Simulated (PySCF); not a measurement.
Species: Sn(vinyl)(SiH3)3, C2H12Si3Sn.
Geometry (PBE0-D3(BJ)/def2-SVP, Å), atoms numbered from 1 in this order:
```
atom  x, y, z in Å
Sn1   -0.120    0.206   -0.107
C2    -0.027   -0.121    2.018
C3     0.625   -1.147    2.570
H4    -0.546    0.592    2.670
H5     1.164   -1.894    1.975
H6     0.655   -1.293    3.657
Si7    2.281    0.306   -1.014
H8     3.049   -0.886   -0.535
H9     2.980    1.543   -0.546
H10    2.276    0.296   -2.509
Si11  -1.403    2.374   -0.596
H12   -2.801    2.283   -0.073
H13   -1.463    2.608   -2.072
H14   -0.731    3.547    0.044
Si15  -1.320   -1.792   -1.187
H16   -0.670   -3.069   -0.756
H17   -1.246   -1.704   -2.679
H18   -2.759   -1.832   -0.782
```

The closed-shell ground state was solved at several levels (PySCF, density fitting, gas phase). Atoms past krypton carry effective core potentials; spin–orbit coupling is left out.

```csv
level,basis functions,total energy (Eh),HOMO (eV),LUMO (eV),gap (eV),dipole (D)
B3LYP/pcSseg-1 (def2-TZVP on Sn),216,-1166.2870,-7.05,-0.85,6.20,0.67
PBE0/pcSseg-1 (def2-TZVP on Sn),216,-1165.6684,-7.27,-0.67,6.60,0.68
```

(1) What might B3LYP/def2-SVPD (240 basis functions) give for the same quantities?

(2) Over all these levels, which gives the widest orbital gap and which the narrowest?

(3) How far do the dipole and the HOMO energy spread over the levels?

Answers

(1) Total energy -1165.9854 Eh, HOMO -7.03 eV, LUMO -0.91 eV, gap 6.12 eV, dipole 0.57 D.

(2) PBE0/pcSseg-1 (def2-TZVP on Sn) (global hybrid, 25 % exact exchange) has the widest, 6.60 eV, and B3LYP/def2-SVPD (global hybrid, 20 % exact exchange) the narrowest, 6.12 eV. Functional and basis both differ between the two, so the spread mixes both effects.

(3) The dipole runs from 0.57 to 0.68 D (mean 0.64 D) and the HOMO from -7.27 to -7.03 eV.

One conformer stands for the species.

Wall-clock times with 18 atoms in the input: B3LYP/pcSseg-1 Sn:def2-TZVP NMR shielding, 42 s; PBE0/pcSseg-1 Sn:def2-TZVP NMR shielding, 64 s; TDDFT B3LYP/def2-SVPD, 99 s. They ran on one thread of Arm Neoverse V1. Each time covers all that its run computed. The hosts were shared with other jobs.
